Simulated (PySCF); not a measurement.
## In(NMe2Et)Cl3: computed shieldings and shifts

In(NMe2Et)Cl3, C4H11Cl3InN, point group C1.

Cartesian coordinates in Å; atom numbers follow the order of the lines, from 1:
```xyz
20

In    0.286    0.055   -2.129
N     0.399   -0.141    0.149
C     1.376   -1.209    0.409
C     0.889    1.143    0.666
C    -0.910   -0.536    0.721
C    -2.020    0.480    0.565
H     1.537   -1.327    1.495
H     2.327   -0.966   -0.083
H     0.995   -2.153   -0.005
H     0.215    1.954    0.359
H     0.965    1.120    1.767
H     1.881    1.341    0.237
H    -1.190   -1.473    0.217
H    -0.750   -0.769    1.791
H    -2.959    0.030    0.917
H    -2.165    0.783   -0.482
H    -1.848    1.390    1.158
Cl    2.600    0.211   -2.570
Cl   -0.908    2.042   -2.528
Cl   -0.858   -1.958   -2.554
```

GIAO calculations in PySCF on the PBE0-D3(BJ)/def2-SVP structure: isolated species, scalar relativity only through the core potential, equivalent atoms averaged; basis pcSseg-1 (def2-TZVP on In).

Task: Give the isotropic shieldings (ppm) with PBE0, wB97X-D.

Result: 
| atoms | environment | PBE0 | wB97X-D |
| --- | --- | --- | --- |
| Cl18/Cl19/Cl20 | chlorine bonded to In | 974 | 990 |
| N2 | nitrogen bonded to 3 C, In | 201.7 | 205.7 |
| C5 | carbon bonded to C, N, 2 H | 128.7 | 129.3 |
| C3/C4 | carbon bonded to N, 3 H | 139.8 | 139.6 |
| C6 | carbon bonded to C, 3 H | 170.5 | 170.4 |
| H13/H14 | hydrogen on a carbon bonded to C, N | 28.60 | 28.76 |
| H7/H8/H9/H10/H11/H12 | hydrogen on a carbon bonded to N | 28.74 | 28.85 |
| H15/H16/H17 | hydrogen on a carbon bonded to C | 29.77 | 29.88 |
| HOMO–LUMO gap (eV) | – | 6.91 | 10.47 |

Task: And the chemical shifts, against references computed in the same way?

Result: 
| atoms | nucleus, reference | PBE0 | wB97X-D |
| --- | --- | --- | --- |
| Cl18/Cl19/Cl20 | 35Cl, HCl | -31 | -51 |
| N2 | 15N, NH3 | 64.0 | 58.3 |
| C5 | 13C, TMS | 55.7 | 55.3 |
| C3/C4 | 13C, TMS | 44.6 | 44.9 |
| C6 | 13C, TMS | 13.9 | 14.1 |
| H13/H14 | 1H, TMS | 2.66 | 2.62 |
| H7/H8/H9/H10/H11/H12 | 1H, TMS | 2.53 | 2.53 |
| H15/H16/H17 | 1H, TMS | 1.50 | 1.50 |

Task: Which part of the shielding of Cl18/Cl19/Cl20 depends on the functional?

Result: Diamagnetic: PBE0 1149, wB97X-D 1149 ppm; paramagnetic: PBE0 -175, wB97X-D -159 ppm. The diamagnetic part, set mainly by inner electrons, hardly moves; the paramagnetic part goes with low-lying magnetically allowed excitations and carries the spread.

In is described by an effective core potential, so it has no shielding of its own here; spin–orbit effects on the atoms bonded to it, which can be large, are absent, and the values of these neighbours are rough. The averaged H atoms aren't alike in the static structure (σ from 28 to 30 ppm); the average presumes fast exchange among these sites. Experimental scales use liquid or dissolved standards, which lie at an offset from isolated NH3 (liquid NH3: subtract about 20 ppm).

Wall time of the runs with 20 atoms in the input: PBE0/pcSseg-1 In:def2-TZVP NMR shielding, 3.9 min; wB97X-D/pcSseg-1 In:def2-TZVP NMR shielding, 4.5 min. They ran on one thread of Intel Xeon at 2.5 GHz. The times give a sense of scale, and aren't a controlled comparison. The hosts were shared with other jobs.
